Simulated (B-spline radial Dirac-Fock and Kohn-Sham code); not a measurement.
# The Rh-like isoelectronic sequence (45 electrons), Z = 94 to 110

The computed values come from a B-spline atomic structure program: Dirac-Fock energy differences between relaxed states, corrected for Breit and QED terms. Binding energies in eV, tabulated ground configurations ([Kr] 4d9 throughout). Electron correlation is not included.

```
  ion        1s       3s    3p1/2      4s  outermost level  NIST ionisation energy
Pu⁴⁹⁺  124188.8   8298.8   7921.1  3666.9      2872.4 (4d)                2844 ± 4
Am⁵⁰⁺         ?        ?        ?       ?                ?                       ?
Cm⁵¹⁺  130803.3   8863.1   8470.6  3936.1      3080.4 (4d)                3050 ± 4
Bk⁵²⁺  134209.0   9155.1   8755.1  4075.2      3187.0 (4d)                3154 ± 4
Cf⁵³⁺  137681.9   9453.7   9046.4  4217.3      3295.5 (4d)                3261 ± 5
Es⁵⁴⁺  141227.7   9759.3   9344.5  4362.7      3405.8 (4d)                3370 ± 5
Fm⁵⁵⁺  144843.9  10072.0   9649.8  4511.1      3517.9 (4d)                3480 ± 5
Md⁵⁶⁺  148537.7  10392.1   9962.3  4663.0      3631.8 (4d)                3592 ± 5
No⁵⁷⁺  152309.0  10719.7  10282.4  4818.1      3747.5 (4d)                3705 ± 6
Lr⁵⁸⁺  156154.4  11054.7  10610.3  4976.6      3865.1 (4d)                3821 ± 6
Rf⁵⁹⁺  160086.6  11398.0  10946.1  5138.7      3984.4 (4d)                3938 ± 7
Db⁶⁰⁺  164103.1  11749.4  11290.2  5304.4      4105.6 (4d)               4057 ± 10
Sg⁶¹⁺  168206.4  12109.2  11642.8  5473.8      4228.6 (4d)               4178 ± 12
Bh⁶²⁺  172399.4  12477.7  12004.2  5646.9      4353.4 (4d)               4301 ± 15
Hs⁶³⁺  176688.1  12855.3  12374.8  5824.0      4480.0 (4d)               4425 ± 19
Mt⁶⁴⁺  181059.5  13241.5  12754.7  6004.8      4608.5 (4d)               4551 ± 24
Ds⁶⁵⁺  185532.3  13637.4  13144.4  6189.7      4738.9 (4d)               4680 ± 30
```

Question: Fill in the row of Am⁵⁰⁺.

Answer: 1s 127459.7, 3s 8577.6, 3p1/2 8192.6, 4s 3800.0, outermost 2975.5 (4d), NIST 2946 ± 4 eV.

NIST's values are for the lowest levels; a dash marks a value that is missing or belongs to another shell. Their kind here: theoretical. Where a p, d or f shell is open in either ion the computed value averages over both j values and all terms, while the table refers to the lowest levels; that difference holds spin-orbit splitting (largest in heavy or highly charged ions), term energies where several electrons share open shells, and correlation, and it can reach 10 % or more.
